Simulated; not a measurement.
PBE exchange is replaced step by step with exact exchange (0 % is PBE, 25 % PBE0; no dispersion term), basis def2-SVP. System: (CuOtBu)3 ring (C₁₂H₂₇Cu₃O₃). Total charge 0; singlet. Geometry: PBE-D4/def2-SVP.

Geometry of the singlet:

Cartesian coordinates in Å:
```
Cu 1.1873 -0.5573 -0.6249
O 0.5201 -2.1444 0.2083
C -0.0598 -3.2005 -0.5738
C 1.0490 -3.7607 -1.4748
C -0.5657 -4.2645 0.4097
C -1.2203 -2.6567 -1.4209
Cu -0.5793 -0.8430 1.0789
O -1.2893 0.8665 1.5591
C -1.2629 1.3182 2.9237
C -2.2575 0.4516 3.7075
C 0.1533 1.1706 3.4997
C -1.6925 2.7913 2.9195
Cu 0.0651 1.4240 0.3288
O 1.5180 1.3059 -0.9073
C 1.4363 1.8876 -2.2175
C 2.7306 1.5190 -2.9554
C 1.3155 3.4068 -2.0361
C 0.2140 1.3341 -2.9651
H 1.4231 -2.9581 -2.1462
H 1.8993 -4.1160 -0.8597
H 0.6885 -4.6011 -2.1020
H -1.0149 -5.1310 -0.1165
H 0.2680 -4.6265 1.0432
H -1.3358 -3.8217 1.0755
H -1.9983 -2.2177 -0.7591
H -1.6955 -3.4475 -2.0375
H -0.8587 -1.8551 -2.0989
H -3.2690 0.5324 3.2625
H -2.3136 0.7496 4.7740
H -1.9441 -0.6129 3.6576
H 0.8715 1.7709 2.9003
H 0.4743 0.1078 3.4548
H 0.2139 1.5087 4.5548
H -1.7149 3.2174 3.9430
H -2.6996 2.8950 2.4694
H -0.9804 3.3853 2.3084
H 2.7557 1.9419 -3.9801
H 2.8163 0.4146 -3.0299
H 3.6101 1.8929 -2.3948
H 2.1789 3.7920 -1.4583
H 1.2739 3.9374 -3.0088
H 0.3895 3.6425 -1.4689
H 0.3039 0.2309 -3.0682
H -0.7138 1.5501 -2.3937
H 0.1098 1.7697 -3.9803
```

Single mean-field runs in def2-SVP are fitted with def2-universal-jkfit.

| exact exchange (%) | HOMO (eV) | LUMO (eV) | gap (eV) |
| --- | --- | --- | --- |
| 5 | -4.50 | -1.06 | 3.44 |
| 10 | -4.78 | -0.86 | 3.92 |
| 15 | -5.07 | -0.67 | 4.40 |
| 25 | -5.66 | -0.28 | 5.37 |
| 35 | -6.26 | 0.08 | 6.34 |
| 50 | -7.21 | 0.60 | 7.81 |

Question: Fit a straight line to the column «gap (eV)» against the share of exact exchange and predict its value at 0 %.

Answer: With x = exact exchange (%) and y = gap (eV): mean x = 23.33, mean y = 5.213; Σ(x − x̄)(y − ȳ) = 139.2, Σ(x − x̄)² = 1433; slope b = 0.09714, intercept a = ȳ − b·x̄ = 2.947. The residuals of the fitted rows reach 0.01. At x = 0 the line gives 2.947 + (0.09714 × 0) = 2.95; the run gave 2.95, the same within rounding.

Time and hardware: 7 timed runs behind this (inputs of 45 atoms) took 3.8 to 6.5 s of wall time each (median 4.6 s), on one NVIDIA H100 GPU, with 2 threads of AMD EPYC 7R13. Of these: PBE-D4/def2-SVP single point, 4.8 s. Launch command: `dft run in.yaml --threads 2 --pin off --events-out ev --progress --plain --max-ram 32768MiB --backend cuda --devices 0, --max-vram 18GiB`. The hosts and some GPUs were shared, so the times are rough. The program was a development build.
